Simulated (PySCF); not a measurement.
**`InChI=1S/C5H7BrF2/c1-4(3-7)2-5(4,6)8/h2-3H2,1H3/t4-,5-/m1/s1`**

Geometry (Å), atoms numbered from 1 in this order:
```xyz
15

C     0.4466   -0.8725   -1.2137
C    -0.0178   -0.0931   -0.0056
C    -0.3943   -0.9643    1.1758
F    -1.5219   -1.6892    0.8777
C    -0.8013    1.1901   -0.2073
C     0.5957    1.2376    0.3091
F     0.7895    1.5797    1.6061
Br    2.0279    1.9504   -0.7634
H     0.5840   -0.2229   -2.0741
H    -0.2982   -1.6258   -1.4629
H     1.3911   -1.3725   -1.0028
H    -0.6240   -0.3719    2.0668
H     0.3966   -1.6883    1.4007
H    -0.9850    1.5242   -1.2170
H    -1.5932    1.4267    0.4885
```

Method used: PySCF 2.14.0, TDDFT BHandHLYP/def2-SVPD circular dichroism and optical rotation, one conformer, gas phase. Geometry: GFN2-xTB.

The molecule is flexible and this is one conformer; a measurement averages over conformers. The calculation is non-relativistic, which matters for the atoms heavier than Zn. States above about 9.2 eV (minus the energy of the highest occupied orbital) lie near or above the ionisation threshold and depend on the basis.

(1) Draw the ECD and absorption spectra from the lowest 12 states, each a Gaussian of half-width 0.2 eV at 1/e height.

Results:

(1) 
```tsv
E (eV)	λ (nm)	Δε (L mol⁻¹ cm⁻¹)	ε (L mol⁻¹ cm⁻¹)
5.58	222	0.00	0.114
5.68	218	-0.03	1.08
5.78	214	-0.17	6.23
5.88	211	-0.60	21.7
5.98	207	-1.27	46
6.08	204	-1.63	59.2
6.18	201	-1.27	47.4
6.28	197	-0.63	32
6.38	194	-0.34	53.6
6.48	191	-0.49	134
6.58	188	-0.79	225
6.68	186	-0.80	231
6.78	183	-0.50	144
6.88	180	-0.19	54.6
6.98	178	-0.04	12.5
7.08	175	-0.01	1.75
7.18	173	0.00	0.27
7.28	170	+0.01	2.74
7.38	168	+0.07	37.5
7.48	166	+0.58	317
7.58	164	+2.66	1660
7.68	161	+6.98	5420
7.78	159	+8.72	11200
7.88	157	-1.96	15100
7.98	155	-24.42	13700
8.08	153	-40.55	9120
8.18	152	-39.40	5210
8.28	150	-36.56	4180
8.38	148	-46.16	5730
8.48	146	-51.93	6990
8.58	144	-33.61	5950
8.68	143	+4.78	4540
8.78	141	+55.52	5360
8.88	140	+108.09	7670
8.98	138	+126.18	8210
9.08	137	+91.30	5710
```
Δε uses R in velocity form, ε uses f in length form. Only the states computed contribute, so the short-wavelength end is incomplete.

The PySCF run behind this (15 atoms in its input) took 3.3 min of wall time on one thread of Arm Neoverse N1, with a peak memory of 1.1 GiB. The host was shared with other jobs, which can slow a run.
